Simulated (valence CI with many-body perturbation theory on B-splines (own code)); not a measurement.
## Hs LIX in brief

Computed by valence CI with perturbative core correlation (CI+MBPT): four valence electrons over a frozen Dirac-Fock core [Kr] 4d10, a basis of 7 s, 7 p, 7 d, 7 f, 4 g, 2 h functions for each j, with the one-electron correlation potential Σ1 (screened to all orders), the two-electron term Σ2, the three-electron term Σ3, Breit, model QED; selected single and double excitations, second order for the rest, scaled by the run's own slope (own B-spline code, finite nucleus).

The last digits are not significant, and no measured levels were compared; by estimate large intervals hold to a few tenths of a per cent, small ones and those within an open d or f shell to about a per cent. The list stops below the first excitations out of the core. The start configuration was taken from a lighter ion of the sequence.

Levels are named by their leading jj configuration (3d3/2^4 stands for four electrons in 3d with j = 3/2), which in mixed levels can hold well under half, so a name can repeat and another be missing.

Rates and lifetimes use the calculated energies. Strong lines usually hold to 10 to 20 %, long lifetimes can be off by a factor of two.

What is the ground level?

(4f5/2^4) J=4, composition 40 % 4f4 3H + 34 % 4f4 5I + 10 % 4f4 1G, g = 0.791.

Name the longest-lived excited levels whose lifetime is computed, and their main decay.

(4f5/2^4) J=2 at 56062 cm⁻¹ lives 24.1 s, mostly by E2 to (4f5/2^4) J=4; (4f5/2^3 4f7/2) J=8 at 315900 cm⁻¹ lives 1.46 s, mostly by M1 to (4f5/2^3 4f7/2) J=7; (4f5/2^3 4f7/2) J=7 at 311300 cm⁻¹ lives 247 ms, mostly by M1 to (4f5/2^3 4f7/2) J=6.

How well does LS coupling describe the low levels?

Among the lowest 20 levels the leading LS term, summed over configurations, holds 39 % on average. For single configurations the figures are 39 % in LS and 97 % in jj coupling. Terms mix most in the J = 4 level at 451020 cm⁻¹, where the leading one holds 23 %.

What is the ionisation energy?

3580.2 eV.

The calculation behind this took 2.2 min on one thread of Intel Xeon at 2.3 GHz. The host was shared with other jobs.
